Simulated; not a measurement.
Minus the highest occupied eigenvalue as an estimate of the ionisation energy, At60+ to At79+. The LB94 potential has the -1/r tail that LDA and GGA lack but no energy functional. All-electron calculation, scalar-relativistic Kohn-Sham, LB94 model potential, spin-polarised, spherical densities, finite nucleus; open shells are filled with parallel spins first (spin-orbit coupling, left out, can overturn this in heavy ions); Fermi nuclear charge, rms radius 5.5391 fm. Program: a radial shooting solver on a logarithmic mesh with Libxc functionals.

species	configuration	HOMO	-e(HOMO) (eV)	<r> (bohr)	IE, NIST (eV)	kind
At60+	[Ar] 3d7	3d down	6473.3	0.145	6445	theory
At61+	[Ar] 3d6	3d down	6629.8	0.144	6604	theory
At62+	[Ar] 3d5	3d up	6820.5	0.143	6759	theory
At63+	[Ar] 3d4	3d up	6981.9	0.142	7068	theory
At64+	[Ar] 3d3	3d up	7144.4	0.141	7230	theory
At65+	[Ar] 3d2	3d up	7308.0	0.140	7410	theory
At66+	[Ar] 3d1	3d up	7472.4	0.139	7570	theory
At67+	[Ar]	3p	8220.0	0.156	8030	theory
At68+	[Ne] 3s2 3p5	3p down	8367.9	0.155	8180	theory
At69+	[Ne] 3s2 3p4	3p down	8516.2	0.155	8330	theory
At70+	[Ne] 3s2 3p3	3p up	8687.6	0.154	8480	theory
At71+	[Ne] 3s2 3p2	3p up	8838.4	0.153	9330	theory
At72+	[Ne] 3s2 3p1	3p up	8989.5	0.153	9500	theory
At73+	[Ne] 3s2	3s	9882.3	0.153	9830	theory
At74+	[Ne] 3s1	3s up	10041.5	0.152	9990	theory
At75+	[Ne]	2p	21903	0.0578	21210	theory
At76+	[He] 2s2 2p5	2p down	22300	0.0574	21600	theory
At77+	[He] 2s2 2p4	2p down	22694	0.0571	22030	theory
At78+	[He] 2s2 2p3	2p up	23185	0.0568	22420	theory
At79+	[He] 2s2 2p2	2p up	23592	0.0565	25580	theory

Reference values: NIST Atomic Spectra Database (exp. = measured, semi-emp. = semi-empirical, theory = theoretical value adopted there). Open shells are spherical and high-spin; term and fine-structure splittings are not resolved. Spin-orbit splitting is averaged out at the scalar-relativistic level.

Cost: 20 timed runs behind this took 0.06 to 0.13 s of wall time each (median 0.11 s), on one thread (processor not recorded).
